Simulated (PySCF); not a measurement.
Cl5Si2, charge +1, singlet, at a GFN2-xTB geometry (a state made from the parent by changing its charge); DF-B3LYP/6-31G (PySCF).

PySCF was given this input:
```python
from pyscf import gto, scf, dft

mol = gto.M(
    atom='''
Cl    1.99990131   -2.07877416    0.11644719
Si    1.31021101   -0.25064069    0.01438117
Cl    2.61806048    1.20285362   -0.05869117
Si   -1.06930606    0.20002748   -0.01221552
Cl   -1.74160821   -0.31267524    1.79522072
Cl   -1.25246850    2.15427589   -0.37567032
Cl   -1.82227739   -0.92399863   -1.47908987
''',
    basis='6-31g',
    charge=1,
    verbose=4,
)

mf = dft.RKS(mol)
mf.xc = 'b3lyp'
mf.grids.level = 1
mf = mf.density_fit(auxbasis='def2-universal-jkfit')
mf.kernel()
```

The log (banner, timings and long lists left out):

```
PySCF version 2.14.0

[INPUT] verbose = 4
[INPUT] num. atoms = 7
[INPUT] num. electrons = 112
[INPUT] charge = 1
[INPUT] spin (= nelec alpha-beta = 2S) = 0
[INPUT] symmetry False subgroup None
[INPUT] Mole.unit = angstrom
[INPUT] Symbol           X                Y                Z      unit          X                Y                Z       unit  Magmom
[INPUT]  1 Cl     1.999901310000  -2.078774160000   0.116447190000 AA    3.779265752059  -3.928313837223   0.220053297075 Bohr   0.0
[INPUT]  2 Si     1.310211010000  -0.250640690000   0.014381170000 AA    2.475939974290  -0.473642259772   0.027176472651 Bohr   0.0
[INPUT]  3 Cl     2.618060480000   1.202853620000  -0.058691170000 AA    4.947417284747   2.273063909742  -0.110910237230 Bohr   0.0
[INPUT]  4 Si    -1.069306060000   0.200027480000  -0.012215520000 AA   -2.020695596738   0.377997154587  -0.023083987269 Bohr   0.0
[INPUT]  5 Cl    -1.741608210000  -0.312675240000   1.795220720000 AA   -3.291162533194  -0.590870569533   3.392475493945 Bohr   0.0
[INPUT]  6 Cl    -1.252468500000   2.154275890000  -0.375670320000 AA   -2.366822444645   4.070991428854  -0.709914017928 Bohr   0.0
[INPUT]  7 Cl    -1.822277390000  -0.923998630000  -1.479089870000 AA   -3.443605190087  -1.746104350173  -2.795074767919 Bohr   0.0

nuclear repulsion = 914.577379560465
number of shells = 49
number of NR pGTOs = 322
number of NR cGTOs = 91
basis = 6-31g
ecp = {}

******** <class 'pyscf.df.df_jk.DFRKS'> ********
method = DFRKS
initial guess = minao
damping factor = 0
level_shift factor = 0
DIIS = <class 'pyscf.scf.diis.CDIIS'>
diis_start_cycle = 1
diis_space = 8
diis_damp = 0
SCF conv_tol = 1e-09
SCF conv_tol_grad = None
SCF max_cycles = 50
direct_scf = False
XC library pyscf.dft.libxc version 7.1.2
    S. Lehtola, C. Steigemann, M. J. T. Oliveira, and M. A. L. Marques,  SoftwareX 7, 1–5 (2018)
XC functionals = b3lyp
    P. J. Stephens, F. J. Devlin, C. F. Chabalowski, and M. J. Frisch,  J. Phys. Chem. 98, 11623 (1994)
radial grids:
    Treutler-Ahlrichs [JCP 102, 346 (1995); DOI:10.1063/1.469408] (M4) radial grids

becke partition: Becke, JCP 88, 2547 (1988); DOI:10.1063/1.454033
pruning grids: <function nwchem_prune>
grids dens level: 1
symmetrized grids: False
atomic radii adjust function: <function treutler_atomic_radii_adjust>
small_rho_cutoff = 0
Set gradient conv threshold to 3.16228e-05
Initial guess from minao.
tot grids = 44408
******** <class 'pyscf.df.df.DF'> ********
auxbasis = def2-universal-jkfit
init E= -2881.20837564672
  HOMO = -0.299937845580756  LUMO = -0.109294703224924  gap/eV = 5.18766
cycle= 1 E= -2879.39247747159  delta_E= 1.82  |g|= 0.713  |ddm|= 3.31
  HOMO = -0.502599052403976  LUMO = -0.444901504393486  gap/eV = 1.57003
cycle= 2 E= -2878.93917047156  delta_E= 0.453  |g|= 1.39  |ddm|= 4.12
  HOMO = -0.513777757154974  LUMO = -0.358993225988384  gap/eV = 4.21190
cycle= 3 E= -2879.62682048001  delta_E= -0.688  |g|= 0.0724  |ddm|=  2.5
  HOMO = -0.512403068912763  LUMO = -0.349109910069503  gap/eV = 4.44343
cycle= 4 E= -2879.62809065595  delta_E= -0.00127  |g|= 0.0456  |ddm|= 0.22
  HOMO = -0.510223207663842  LUMO = -0.347163375453261  gap/eV = 4.43708
cycle= 5 E= -2879.62881541041  delta_E= -0.000725  |g|= 0.00527  |ddm|= 0.0907
  HOMO = -0.511361041015577  LUMO = -0.347398479845068  gap/eV = 4.46165
cycle= 6 E= -2879.62882379657  delta_E= -8.39e-06  |g|= 0.00172  |ddm|= 0.0124
  HOMO = -0.511312526856168  LUMO = -0.347434855617342  gap/eV = 4.45934
cycle= 7 E= -2879.62882476868  delta_E= -9.72e-07  |g|= 0.000652  |ddm|= 0.00417
  HOMO = -0.51125417463246  LUMO = -0.347414643562585  gap/eV = 4.45830
cycle= 8 E= -2879.62882492185  delta_E= -1.53e-07  |g|= 0.000101  |ddm|= 0.00133
  HOMO = -0.51126451789246  LUMO = -0.347399544554818  gap/eV = 4.45899
cycle= 9 E= -2879.62882492605  delta_E= -4.19e-09  |g|= 2.94e-05  |ddm|= 0.000303
  HOMO = -0.511263171334763  LUMO = -0.347406929262865  gap/eV = 4.45876
cycle= 10 E= -2879.62882492643  delta_E= -3.81e-10  |g|= 8.54e-06  |ddm|= 7.8e-05
  HOMO = -0.51126255330434  LUMO = -0.347407070610281  gap/eV = 4.45873
Extra cycle  E= -2879.62882492645  delta_E= -1.91e-11  |g|= 1.15e-05  |ddm|= 3.87e-05
converged SCF energy = -2879.62882492645
```
